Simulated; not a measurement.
Computed with an electronic-structure code on PBE0-D4/def2-TZVP structures; ΔE is electronic, products minus reactants. CCSD(T)/CBS adds triple-zeta CCSD(T) − MP2 to the extrapolated MP2 energy (def2 sets, frozen cores). This one scheme is used for every species. Functionals use def2-TZVPP. Scalar relativity is left out up to krypton. One conformer a species, not always the lowest.

`[CH3][Zn][F]` + PH₃ → `[CH3][Zn][PH2]` + H–F  (ligand exchange at a Zn–F bond)

`[CH3][Zn][F]`:

Cartesian coordinates in Å:
```
C -0.402 -0.175 -0.597
Zn 0.636 0.277 0.946
F 1.587 0.690 2.361
H -0.026 -1.093 -1.051
H -1.447 -0.324 -0.321
H -0.348 0.626 -1.337
```

PH₃:

Cartesian coordinates in Å:
```
P 0.536 0.044 0.218
H -0.025 1.010 -0.659
H -0.627 -0.008 1.030
H 0.116 -1.046 -0.589
```

`[CH3][Zn][PH2]`:

```xyz
8

C    -1.266   -1.092    0.396
Zn    0.325   -0.032    0.032
P     2.231    1.166   -0.374
H    -1.520   -1.716   -0.464
H    -2.121   -0.446    0.610
H    -1.109   -1.746    1.257
H     1.678    2.337    0.219
H     1.782    1.529   -1.676
```

H–F:

Z-matrix (Å, degrees):
```
F
H 1 0.920
```

```tsv
level	ΔE (eV)
r2SCAN0-D4	0.34
CCSD(T)/def2-SVP	0.50
```

(1) What does CCSD(T)/CBS give? (An estimate is asked.)

Largest T1 diagnostic among the species: 0.016.

Results:

(1) The calculation gave: +0.36 eV. The listed levels differ from it by -0.02, 0.14 eV.

Leaving LDA and LC-ωPBE aside and taking each functional with its dispersion term where it has one, the values, not all of them listed here, spread over 0.23 eV, from HSE06-D4 to CAM-B3LYP-D4. LDA lies −0.07 eV from PBE without D4. From PBE to PBE0 (25 % exact exchange), in def2-TZVPP and without D4, ΔE moves by −0.04 eV.

Wall times of runs on species here (2 to 8 atoms): CCSD(T)/def2-SVP single point (2 runs), 0.15 to 0.2 s each on 2 threads; B3LYP-D4/def2-TZVPP single point (4 runs), 0.25 to 7 s each on 2 to 4 threads; r2SCAN0-D4/def2-TZVPP single point (4 runs), 0.45 to 7.5 s each on 2 to 4 threads; PBE0-D4/def2-TZVP vibrational analysis (4 runs), 1.2 s to 2.2 min each on 2 to 4 threads. They ran on Arm Neoverse V1 or Intel Xeon 6975P-C (where recorded). Some hosts were shared, and the program was a development build.
